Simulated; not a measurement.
The numbers below are computed, except where a source is named.
The actinium ion Ac4+, 85 electrons, occupied as [Hg] 6p4 5f1 (not the ground configuration). Code: a radial shooting solver on a logarithmic mesh with Libxc functionals. Model: non-relativistic Kohn-Sham, PBE, spin-polarised, spherical densities, point nucleus; open shells are filled with parallel spins first (spin-orbit coupling, left out, can overturn this in heavy ions); relativity is left out, which matters for an element this heavy.

Unscreened Slater integrals over Kohn-Sham orbitals (hartree). They are taken over the spin-up orbitals.

integral      value
F0(5f,5f)   0.61716
F2(5f,5f)   0.30896
F4(5f,5f)   0.20087
F6(5f,5f)   0.14696
F0(5f,6p)   0.51311
F2(5f,6p)   0.23728
G2(5f,6p)   0.16236
G4(5f,6p)   0.12059
F0(5f,6s)   0.54763
G3(5f,6s)   0.16467
F0(5f,5d)   0.73024
F2(5f,5d)   0.33917
F4(5f,5d)   0.21529
G1(5f,5d)   0.39502
G3(5f,5d)   0.24284
G5(5f,5d)   0.17264
F0(6p,6p)   0.46324
F2(6p,6p)   0.25697
F0(6p,6s)   0.48445
G1(6p,6s)   0.33513
F0(6p,5d)   0.56270
F2(6p,5d)   0.18552
G1(6p,5d)  0.051840
G3(6p,5d)  0.051105
F0(6s,6s)   0.51021
F0(6s,5d)   0.61017
G2(6s,5d)  0.073589
F0(5d,5d)   0.94223
F2(5d,5d)   0.50097
F4(5d,5d)   0.34080

Derived for the open shells (J is the average intra-shell exchange parameter used in DFT+U). 6p: J = F2/5 = 0.05139 hartree. 5f: F4/F2 = 0.650, F6/F2 = 0.476, J = (286 F2 + 195 F4 + 250 F6)/6435 = 0.02553 hartree.

Cost: the calculation behind this took 0.37 s on one thread (processor not recorded).
